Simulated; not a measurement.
Reaction (ligand exchange at the Si–C bond): `B[SiH2]CBr` + CH₃OH → `B[SiH2]OC` + `CBr`

Calculated with an electronic-structure code (gas phase, PBE0-D4/def2-TZVP geometries, no zero-point term in ΔE). CCSD(T)/CBS adds triple-zeta CCSD(T) − MP2 to the extrapolated MP2 energy (def2 sets, frozen cores). This one scheme is used for every species. DFT in def2-TZVPP. B3LYP here is the variant with VWN-RPA as its local correlation; programs differ in this. For Br outer-core shells are correlated without core-valence functions, which leaves a few kJ/mol of doubt a bond. Scalar relativity is left out up to krypton. Each species was taken in one conformer, which may not be the lowest.

```tsv
level	ΔE (kJ/mol)	difference from CCSD(T)/CBS
PBE-D4	-84.9	7.2
r2SCAN-D4	-95.1	-3.0
PBE0-D4	-87.7	4.4
B3LYP-D4	-98.3	-6.2
ωB97X-V	-95.8	-3.7
ωB97M-V	-94.6	-2.5
B2PLYP	-99.9	-7.8
PBE	-86.4	5.7
r2SCAN	-95.4	-3.3
PBE0	-89.1	3.0
B3LYP	-100.8	-8.7
HF/def2-TZVPP	-112.8	-20.7
MP2/def2-TZVPP	-94.5	-2.4
SCS-MP2/def2-TZVPP	-98.4	-6.3
CCSD/def2-TZVPP	-96.0	-3.9
CCSD(T)/def2-TZVPP	-93.6	-1.5
HF/def2-QZVPP	-113.9	-21.8
MP2/def2-QZVPP	-94.1	-2.0
SCS-MP2/def2-QZVPP	-97.9	-5.8
HF/CBS(def2)	-114.1	-22.0
MP2/CBS(def2)	-93.0	-0.9
CCSD/CBS(def2)	-94.5	-2.4
CCSD(T)/CBS	-92.1	0
```

Largest T1 diagnostic among the species: 0.011.

In def2-TZVPP, CCSD(T) changes the Hartree–Fock value by +19.2 kJ/mol (the triples alone add +2.5 kJ/mol) and MP2 changes it by +18.3 kJ/mol.

CCSD(T)/CBS has its own doubt, a few kJ/mol and more with outer-core shells, so smaller differences from it don't rank the levels.

Wall-clock times of runs on species here (5 to 11 atoms): PBE-D4/def2-TZVPP single point (4 runs), 1.4 to 2.8 s each on 2 to 4 threads; B97M-V/def2-TZVPP single point (3 runs), 4.3 to 11 s each on 2 threads; PBE0-D4/def2-TZVP relaxation (4 runs), 6 to 28 s each on 2 to 4 threads; CCSD(T)/def2-QZVPP single point, 87 s on 2 threads. The processor was Arm Neoverse V2 (where recorded). Some hosts were shared, and the program was a development build.
